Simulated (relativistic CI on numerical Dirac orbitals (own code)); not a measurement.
# Slater and spin-orbit integrals, Es65+

Computed by Dirac-Coulomb-Breit CI, separate exchange-only KLI orbitals for each configuration, QED by a radiative potential, unscaled Slater integrals (own radial code, finite nucleus).

Slater integrals F^k, G^k are unscaled and averaged over j, outside the closed core [Ar] 3d10; ζ comes from projecting the Hamiltonian with its Breit term on Σ l·s of the shell.

- 4s2.4p4: F^2(4p,4p) = 369010, ζ(4p) = 2.4834e+06 cm⁻¹; <r>(4p) = 0.2704, <r^2>(4p) = 0.08327 (bohr units).
- 4s2.4p3.4d: F^2(4p,4p) = 368970, ζ(4p) = 2.4856e+06, F^2(4p,4d) = 365530, G^1(4p,4d) = 446210, G^3(4p,4d) = 286950, ζ(4d) = 292540 cm⁻¹; <r>(4p) = 0.2704, <r^2>(4p) = 0.08329, <r>(4d) = 0.2693, <r^2>(4d) = 0.08312 (bohr units).
- 4s.4p5: G^1(4s,4p) = 481610, ζ(4p) = 2.4821e+06 cm⁻¹; <r>(4s) = 0.2582, <r^2>(4s) = 0.07534, <r>(4p) = 0.2704, <r^2>(4p) = 0.08329 (bohr units).

Averages of the first 10 configurations, taken without configuration mixing, which lowers the lowest level and can move excited configurations by several eV; other configurations of the list can lie among them:

| Configuration | Parity | States | Average energy above the lowest level (eV) |
| --- | --- | --- | --- |
| 4s2.4p4 | even | 15 | 311.8 |
| 4s2.4p3.4d | odd | 200 | 773.9 |
| 4s.4p5 | odd | 12 | 807.7 |
| 4p6 | even | 1 | 1320.2 |
| 4s2.4p3.4f | even | 280 | 1107.4 |
| 4s.4p4.4d | even | 300 | 1262.6 |
| 4s.4p4.4f | odd | 420 | 1596.3 |
| 4s2.4p2.4d.4f | odd | 2100 | 1570.8 |
| 4s.4p3.4d2 | odd | 1800 | 1722.4 |
| 4p5.4d | odd | 60 | 1768.0 |

Run time: the run behind this took 2.5 s on one thread of Arm Neoverse V2. The host was shared with other jobs, which can slow a run.
